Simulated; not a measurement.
C₂H₁₂N₂Si₂W⁺, that is W(NH)2(CH2SiH3)2 with one electron fewer. Total charge 1; doublet. Geometry r2SCAN-D4/def2-SVP; atoms count from 1.

```xyz
19

W     0.088   -0.032    0.073
N    -0.308    0.337    1.759
H    -0.160    0.383    2.771
N     1.682   -0.780   -0.143
H     2.588   -1.158    0.147
C     0.110    1.788   -0.959
Si    1.416    2.978   -0.233
H     0.334    1.547   -2.018
H    -0.908    2.217   -0.871
H     1.049    3.304    1.172
H     2.757    2.337   -0.306
H     1.369    4.200   -1.096
C    -1.339   -1.405   -0.601
Si   -1.308   -3.002    0.446
H    -2.325   -0.904   -0.526
H    -1.097   -1.617   -1.662
H     0.054   -3.601    0.386
H    -1.692   -2.675    1.846
H    -2.311   -3.917   -0.186
```

In the def2 sets W takes a core potential; there is no spin–orbit coupling.

Question: Estimate the Mulliken populations from the PBE0/def2-TZVP orbitals of the program.

Answer: 
| atom | charge (e) | spin (α − β) | d electrons |
| --- | --- | --- | --- |
| W1 | 1.17 | -0.38 | 3.82 |
| N2 | -0.45 | 0.46 | – |
| H3 | 0.30 | -0.01 | – |
| N4 | -0.45 | 0.49 | – |
| H5 | 0.30 | -0.01 | – |
| C6 | -0.59 | 0.18 | – |
| Si7 | 0.15 | 0.00 | – |
| H8 | 0.21 | -0.01 | – |
| H9 | 0.21 | -0.01 | – |
| H10 | 0.02 | 0.00 | – |
| H11 | 0.02 | 0.00 | – |
| H12 | 0.05 | 0.05 | – |
| C13 | -0.59 | 0.18 | – |
| Si14 | 0.15 | 0.00 | – |
| H15 | 0.21 | -0.01 | – |
| H16 | 0.21 | -0.01 | – |
| H17 | 0.02 | 0.00 | – |
| H18 | 0.02 | 0.00 | – |
| H19 | 0.05 | 0.05 | – |
Mulliken values depend strongly on the basis.

Question: Where does the spin sit?

Answer: Summed by element: W -0.38, N 0.96, H 0.05, C 0.36, Si 0.01, of 1 unpaired in all. Largest on single atoms: N4 0.49, N2 0.46, W1 -0.38.

Question: And the Mayer bond orders between heavy atoms (over 0.3)?

Answer: W1–N2 1.96 (1.77 Å); W1–N4 1.93 (1.77 Å); W1–C6 0.95 (2.09 Å); W1–C13 0.95 (2.09 Å); C6–Si7 0.93 (1.91 Å); C13–Si14 0.93 (1.91 Å).
